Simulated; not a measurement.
An input meant for C₄H₁₄Si₄, a cluster cut from wurtzite SiC (hydrogen-capped) (charge 0, singlet).

```yaml
crystal:
  periodic: [false, false, false]
  atoms:
    - {symbol: Si, position_ang: [-1.551238, -0.934379, -0.914548]}
    - {symbol: C, position_ang: [-1.634587, -0.990449, 0.896491]}
    - {symbol: Si, position_ang: [1.668813, -0.880595, -0.952121]}
    - {symbol: C, position_ang: [0.059081, -0.079240, -1.438957]}
    - {symbol: C, position_ang: [1.576308, -0.851524, 0.991978]}
    - {symbol: Si, position_ang: [0.091015, 0.016046, 1.684595]}
    - {symbol: Si, position_ang: [0.102035, 1.940201, -0.956842]}
    - {symbol: C, position_ang: [-0.056663, 1.625868, 1.084649]}
    - {symbol: H, position_ang: [-1.586289, -2.472720, -1.517092]}
    - {symbol: H, position_ang: [-2.790758, -0.205246, -1.436763]}
    - {symbol: H, position_ang: [-1.706772, -1.740470, 1.268173]}
    - {symbol: H, position_ang: [-2.415930, -0.274097, 1.526553]}
    - {symbol: H, position_ang: [1.543034, -2.281805, -1.368160]}
    - {symbol: H, position_ang: [2.795161, -0.332613, -1.653623]}
    - {symbol: H, position_ang: [-0.091168, 0.131977, -2.667343]}
    - {symbol: H, position_ang: [1.569736, -2.017309, 1.404358]}
    - {symbol: H, position_ang: [2.565777, -0.439269, 1.127850]}
    - {symbol: H, position_ang: [0.062667, 0.046270, 3.114856]}
    - {symbol: H, position_ang: [-1.322242, 2.491262, -1.462625]}
    - {symbol: H, position_ang: [1.272715, 2.477375, -1.578672]}
    - {symbol: H, position_ang: [-0.974278, 2.388136, 1.378640]}
    - {symbol: H, position_ang: [0.971781, 2.147039, 1.324971]}
basis:
  gaussian: {orbitals: cc-pVDZ, fitting: {mean_field: def2-universal-jkfit}, final_grid: {core_spheres: 8, valence_spheres: 7, degree: 23}}
hamiltonian: {xc: {name: PBE0-DH}}
scf: {lower_state_search: off}
relax: {f_tol: 0.0001, max_steps: 2}
output: {forces: true}
```

```sh
$ dft run in.yaml --threads 4 --pin off --events-out ev --progress --plain --max-ram 4787MiB
```

Shortened log:

```
Functional definition: PBE0-DH
1064 factors; integrals over basis functions are off by at most 3.5e-1 eV
mean field evaluation 1: about -35848.0257 eV, gradient 6.2e1 eV
mean field evaluation 2: about -35848.0240 eV, gradient 6.2e1 eV
mean field evaluation 4: about -35857.4700 eV, gradient 7.3e0 eV
mean field evaluation 8: about -35857.6287 eV, gradient 9.9e-2 eV
mean field evaluation 16: about -35857.6287 eV, gradient 2.3e-5 eV
mean field -35857.62869715 eV, -1317.7435494464 hartree, gradient 1.7e-6 eV, S^2 0.000000; 0 other end points of the search recorded, 0 dependent functions left out
24 core orbitals not correlated: weight in the atoms' cores, before any rotation towards them, 1.000 or more for the frozen orbitals, at most 0.000 for the correlated occupied ones
reference -35857.62872301 eV, -1317.7435503967 hartree; 23, 23 occupied and 151, 151 virtual orbitals, 1064 factors
second order -33.69766909 eV of doubles, -0.00000000 eV of singles
relax step   1: F+E_penalty+E_count = -35861.84090578 eV  Δ(F+E_penalty+E_count) = +0.000e0 eV  max|allowed force component| = 2.009e1 eV/Å  Δτ_max = 0.0000 Å  (38 SCF iters, accepted)
1064 factors; integrals over basis functions are off by at most 3.2e-1 eV
mean field -35862.82885694 eV, -1317.9346517940 hartree, gradient 1.1e-6 eV, S^2 0.000000; 0 other end points of the search recorded, 0 dependent functions left out
24 core orbitals not correlated: weight in the atoms' cores, before any rotation towards them, 1.000 or more for the frozen orbitals, at most 0.000 for the correlated occupied ones
reference -35862.82888068 eV, -1317.9346526665 hartree; 23, 23 occupied and 151, 151 virtual orbitals, 1064 factors
second order -33.19451980 eV of doubles, -0.00000000 eV of singles
relax step   2: F+E_penalty+E_count = -35866.97817191 eV  Δ(F+E_penalty+E_count) = -5.137e0 eV  max|allowed force component| = 3.244e0 eV/Å  Δτ_max = 0.1946 Å  (43 SCF iters, accepted)
Error: geometry relaxation did not converge after 2 steps: max|allowed force component| = 3.24e0 eV/Å (threshold 1.0e-4). Raise `relax.max_steps` over both its present limit and 2, loosen `relax.f_tol`, or start from a geometry closer to equilibrium. Where this run's directory can be resumed (`checkpoint.write`), a resume goes on for up to `relax.max_steps` more
```

In this input the relaxation is allowed too few steps for its threshold. The SCF steps converged, but the relaxation ran out of steps.

Cost: the run behind this (22 atoms in its input) lasted 19 s of wall time on 4 threads of Arm Neoverse V2. The host was shared, and the program was a development build.
